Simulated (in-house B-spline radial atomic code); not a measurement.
Ionisation energies along the 44-electron series, configuration 1s2 2s2 2p6 3s2 3p6 3d10 4s2 4p6 4d3/2(4) 4d5/2(4), as differences of self-consistent energies. Dirac energy differences include first-order Breit, QED and recoil terms. NIST's values go from ground level to ground level; the uncertainty of those that are theory runs from under 0.1 % in few-electron ions to several per cent in heavy many-electron ones. Computed with an all-electron radial atomic-structure program (B-spline basis): Dirac-Hartree-Fock, jj configuration that fills j = l - 1/2 first, finite nuclei.

A number in brackets counts the electrons of a j subshell.

```json
{"ion": "At41+", "configuration after": "[Kr] 4d3/2(4) 4d5/2(3)", "ionisation energy (eV)": "2073.2", "IE/(q+1)² (eV)": "1.1753", "-ε less Coulomb ΔSCF (eV)": "1.4612", "Breit and QED recoil part (eV)": "-1.0443", "tabulated value (eV)": "2071", "computed minus tabulated (eV)": "2.2"}
{"ion": "Rn42+", "configuration after": "[Kr] 4d3/2(4) 4d5/2(3)", "ionisation energy (eV)": "2160.5", "IE/(q+1)² (eV)": "1.1684", "-ε less Coulomb ΔSCF (eV)": "1.4631", "Breit and QED recoil part (eV)": "-1.1157", "tabulated value (eV)": "2158", "computed minus tabulated (eV)": "2.5"}
{"ion": "Fr43+", "configuration after": "[Kr] 4d3/2(4) 4d5/2(3)", "ionisation energy (eV)": "2249.4", "IE/(q+1)² (eV)": "1.1619", "-ε less Coulomb ΔSCF (eV)": "1.4649", "Breit and QED recoil part (eV)": "-1.19", "tabulated value (eV)": "2247", "computed minus tabulated (eV)": "2.4"}
{"ion": "Ra44+", "configuration after": "[Kr] 4d3/2(4) 4d5/2(3)", "ionisation energy (eV)": "?", "IE/(q+1)² (eV)": "?", "-ε less Coulomb ΔSCF (eV)": "?", "Breit and QED recoil part (eV)": "?", "tabulated value (eV)": "?", "computed minus tabulated (eV)": "?"}
{"ion": "Ac45+", "configuration after": "[Kr] 4d3/2(4) 4d5/2(3)", "ionisation energy (eV)": "2432.5", "IE/(q+1)² (eV)": "1.1496", "-ε less Coulomb ΔSCF (eV)": "1.4685", "Breit and QED recoil part (eV)": "-1.3478", "tabulated value (eV)": "2430", "computed minus tabulated (eV)": "2.5"}
{"ion": "Th46+", "configuration after": "[Kr] 4d3/2(4) 4d5/2(3)", "ionisation energy (eV)": "?", "IE/(q+1)² (eV)": "?", "-ε less Coulomb ΔSCF (eV)": "?", "Breit and QED recoil part (eV)": "?", "tabulated value (eV)": "?", "computed minus tabulated (eV)": "?"}
{"ion": "Pa47+", "configuration after": "[Kr] 4d3/2(4) 4d5/2(3)", "ionisation energy (eV)": "2622.6", "IE/(q+1)² (eV)": "1.1383", "-ε less Coulomb ΔSCF (eV)": "1.4718", "Breit and QED recoil part (eV)": "-1.5182", "tabulated value (eV)": "2620", "computed minus tabulated (eV)": "2.6"}
{"ion": "U48+", "configuration after": "[Kr] 4d3/2(4) 4d5/2(3)", "ionisation energy (eV)": "2720.2", "IE/(q+1)² (eV)": "1.1329", "-ε less Coulomb ΔSCF (eV)": "1.4734", "Breit and QED recoil part (eV)": "-1.6083", "tabulated value (eV)": "2718", "computed minus tabulated (eV)": "2.2"}
```

(1) Fill in the row of Ra44+.

(2) Fill in the row of Th46+.

Results:

(1) ionisation energy (eV): 2340.1; IE/(q+1)² (eV): 1.1556; -ε less Coulomb ΔSCF (eV): 1.4667; Breit and QED recoil part (eV): -1.2674; tabulated value (eV): 2338; computed minus tabulated (eV): 2.1.

(2) ionisation energy (eV): 2526.7; IE/(q+1)² (eV): 1.1438; -ε less Coulomb ΔSCF (eV): 1.4702; Breit and QED recoil part (eV): -1.4314; tabulated value (eV): 2524; computed minus tabulated (eV): 2.7.

Cost: 16 timed runs behind this took 0.37 to 0.61 s of wall time each (median 0.57 s), on one thread (processor not recorded).
